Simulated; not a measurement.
Two isomers of C3H7FSi: A = `C=CC[SiH2]F`, B = `C[Si@H]1C[C@H]1F`.

Computed with an electronic-structure code on PBE0-D4/def2-TZVP structures; ΔE is electronic, products minus reactants. CCSD(T)/CBS is the MP2 limit (def2-TZVPP, def2-QZVPP) plus CCSD(T) − MP2 in def2-TZVPP, frozen cores. Functionals use def2-TZVPP. B3LYP here is the variant with VWN-RPA as its local correlation; programs differ in this. Each species was taken in one conformer, which may not be the lowest.

A:

```xyz
12

C    -0.828   -0.267   -1.784
C    -0.933    0.242   -0.562
C    -0.414   -0.396    0.684
Si    1.272    0.330    1.041
F     1.789   -0.153    2.481
H    -1.195    0.270   -2.650
H    -0.380   -1.240   -1.959
H    -1.386    1.224   -0.442
H    -0.312   -1.478    0.565
H    -1.074   -0.210    1.536
H     1.210    1.812    1.061
H     2.251   -0.134    0.029
```

B:

```xyz
12

C     0.064   -1.472   -1.127
Si   -0.631   -0.373    0.201
C     0.550    0.650    1.205
C    -0.254    1.449    0.180
F     0.485    2.026   -0.830
H    -0.666   -1.629   -1.923
H     0.350   -2.447   -0.726
H     0.949   -1.002   -1.561
H    -1.911   -0.805    0.809
H     0.424    0.908    2.251
H     1.595    0.526    0.927
H    -0.956    2.169    0.594
```

Task: Which isomer does CCSD(T)/CBS put lower? Give the gap. (Estimate.)

Result: Computed: A, by 56.9 kcal/mol.

Task: Give E(B) − E(A) in kcal/mol with B2PLYP, PBE-D4, MP2/def2-TZVPP, r2SCAN-D4, B3LYP-D4, HF/def2-TZVPP, ωB97M-V. (An estimate is asked.)

Result: The calculation gave: B2PLYP 56.7, PBE-D4 47.9, MP2/def2-TZVPP 57.1, r2SCAN-D4 51.5, B3LYP-D4 55.7, HF/def2-TZVPP 64.2, ωB97M-V 52.9. None reverses the order clearly.

Largest T1 diagnostic: 0.011.

From PBE to PBE0 (25 % exact exchange), in def2-TZVPP and without D4, E(B) − E(A) moves by +1.6 kcal/mol. In def2-TZVPP, CCSD(T) changes the Hartree–Fock value by −7.6 kcal/mol (the triples alone add −0.8 kcal/mol) and MP2 changes it by −7.0 kcal/mol.

Wall times of runs on species here (12 atoms): PBE-D4/def2-TZVPP single point (2 runs), 2.1 to 3.6 s each on 2 to 4 threads; r2SCAN-D4/def2-TZVPP single point (2 runs), 4.1 to 7 s each on 2 to 4 threads; wB97M-V/def2-TZVPP single point (2 runs), 9.5 to 14 s each on 2 to 4 threads; PBE0-D4/def2-TZVP vibrational analysis, 81 s on one NVIDIA H100 GPU, with 2 threads. They ran on AMD EPYC 7R13 or Arm Neoverse V2. The hosts and some GPUs were shared with other jobs. The program was a development build.
